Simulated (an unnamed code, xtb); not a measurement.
One start relaxed at several levels (xtb for GFN2-xTB, else the unnamed code in def2-TZVP; the unnamed code runs restricted): C2H6OSi2, drawn as OC1=C[SiH2][SiH2]1.

```xyz
11

O     -0.7728     2.0430    -0.9564
C     -0.2768     0.8496    -0.4470
Si     0.6743    -1.3119     0.4177
Si    -0.8327    -0.1323     1.0368
C      0.7653     0.0298    -0.8717
H     -0.3592     2.4590    -1.7817
H      0.2294    -2.5946    -0.1466
H      1.8408    -1.3019     1.3125
H     -2.1623    -0.7287     0.8423
H     -0.5514     0.5636     2.3010
H      1.4457     0.1244    -1.7068
```
Charge 0, spin multiplicity 1.

Bonds are judged by distance (1.2 times the sum of covalent radii, 1.32 for bridging hydrogen, 1.5 where pieces are held stiffly; atoms across a flat four-ring of two O, N, S or halogen bridges, and doubly bridged s-block atoms, are not joined).

```json
[
 {"level": "GFN2-xTB", "first stationary point": "minimum", "lowering from it (kcal/mol)": "0.0", "final structure": "same bonds", "point group": "Cs", "C–C bonds (Å)": "1.346", "C–O bonds (Å)": "1.355", "C–Si bonds (Å)": "1.885 to 1.911", "lowest mode (cm⁻¹)": "157", "rough cost (core-s, shared machine)": "-"},
 {"level": "PBE", "first stationary point": "minimum", "lowering from it (kcal/mol)": "0.0", "final structure": "same bonds", "point group": "Cs", "C–C bonds (Å)": "1.366", "C–O bonds (Å)": "1.359", "C–Si bonds (Å)": "1.872 to 1.904", "lowest mode (cm⁻¹)": "128", "rough cost (core-s, shared machine)": "300"},
 {"level": "PBE0", "first stationary point": "minimum", "lowering from it (kcal/mol)": "0.0", "final structure": "same bonds", "point group": "Cs", "C–C bonds (Å)": "1.355", "C–O bonds (Å)": "1.345", "C–Si bonds (Å)": "1.862 to 1.893", "lowest mode (cm⁻¹)": "134", "rough cost (core-s, shared machine)": "600"}
]
```

GFN2-xTB: Another start of this set ends 52.7 kcal/mol lower at this level (C1=C[SiH2][SiH2]O1; Cs).
PBE: Another start of this set ends 28.0 kcal/mol lower at this level (C1=C[SiH2][SiH2]O1; Cs).
PBE0: Another start of this set ends 29.2 kcal/mol lower at this level (C1=C[SiH2][SiH2]O1; Cs).
